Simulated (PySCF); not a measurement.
Quadrupole couplings in [W(PH2)(CO)5]- (SMILES [O+]#[C-]->[W-]([PH2])(<-[C-]#[O+])(<-[C-]#[O+])(<-[C-]#[O+])<-[C-]#[O+])

Geometry:
```
atom   x (Å)   y (Å)   z (Å)
  W1   0.002  -0.151  -0.343
  P2  -0.012  -0.125   2.335
  H3   1.031   0.836   2.569
  H4  -1.028   0.867   2.559
  C5   0.009  -0.129  -2.337
  O6   0.012  -0.098  -3.500
  C7   2.047  -0.164  -0.212
  O8   3.196  -0.168  -0.101
  C9  -2.044  -0.143  -0.231
 O10  -3.194  -0.138  -0.132
 C11   0.006   1.890  -0.142
 O12   0.004   3.030   0.024
 C13  -0.016  -2.200  -0.258
 O14  -0.031  -3.351  -0.187
```

Total charge -1.

[PySCF integrals, density fitting: field gradients with picture change; PBE0/pcSseg-1 (x2c-TZVPall-2c with s functions decontracted on W), two-component X2C with spin–orbit coupling (screened-nuclear two-electron part), no solvent, finite nuclei, PBE0-D3(BJ)/def2-SVP geometry]

Quadrupole moments (barn): 17O -0.02558.

**Question.** Give Vzz, the asymmetry η and eQq/h.

**Answer.** 
| nucleus | atoms | Vzz (au) | η | eQq/h (MHz) |
| --- | --- | --- | --- | --- |
| 17O | O6 | -0.059 | 0.76 | 0.36 |
| 17O | O8/O10/O12/O14 | 0.141 | 0.49 | -0.85 |

**Question.** What do the heavy atoms' gradients become without picture change?

**Answer.** 
```json
{"atoms": "W1", "with picture change": "-0.173", "without": "0.256"}
```

Vzz in au. Without picture change the untransformed operator acts on decoupled orbitals, whose amplitude near the nucleus is too large.

The PySCF run behind this (14 atoms in its input) took 19 min of wall time on one thread of Arm Neoverse V1, with a peak memory of 2.7 GiB. The host was shared, so the time is rough.
